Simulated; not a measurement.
Isolated molecules relaxed with PBE0-D4/def2-TZVP; ΔE leaves out vibrations. CCSD(T)/CBS is the MP2 limit (def2-TZVPP, def2-QZVPP) plus CCSD(T) − MP2 in def2-TZVPP, frozen cores. Functionals use def2-TZVPP. B3LYP here is the variant with VWN-RPA as its local correlation; programs differ in this. For Br outer-core shells are correlated without core-valence functions, which leaves a few kJ/mol of doubt a bond. Scalar relativity is left out up to krypton. Each species was taken in one conformer, which may not be the lowest.

`C[SiH](F)Br` + `N=C(N)[SiH2]N` → `C[SiH](F)[SiH2]N` + `N=C(N)Br`  (formal exchange of groups at the Si–Br bond)

CCSD(T)/CBS gives +174.9 kJ/mol.

(1) Another level gave +150.3 kJ/mol. Which?
A. B2PLYP/def2-TZVPP
B. B3LYP/def2-TZVPP
C. MP2/def2-TZVPP
D. PBE/def2-TZVPP

Largest T1 diagnostic among the species: 0.013.

Results:

(1) D. PBE 150.3, B3LYP 162.8, B2PLYP 168.8, MP2/def2-TZVPP 174.8 kJ/mol.

From PBE to PBE0 (25 % exact exchange), in def2-TZVPP and without D4, ΔE moves by +9.5 kJ/mol. In def2-TZVPP, CCSD(T) changes the Hartree–Fock value by −14.4 kJ/mol (the triples alone add −2.1 kJ/mol) and MP2 changes it by −7.6 kJ/mol.

CCSD(T)/CBS has its own doubt, a few kJ/mol and more with outer-core shells, so smaller differences from it don't rank the levels.

Wall times of runs on species here (7 to 13 atoms): PBE0-D4/def2-TZVPP single point (4 runs), 1.7 to 3.8 s each; CCSD(T)/def2-TZVPP single point (4 runs), 43 s to 4.4 min each. They ran on 4 threads of Arm Neoverse V1 or Intel Xeon Platinum 8259CL (where recorded). Some hosts were shared, so the times are rough. The program was a development build.
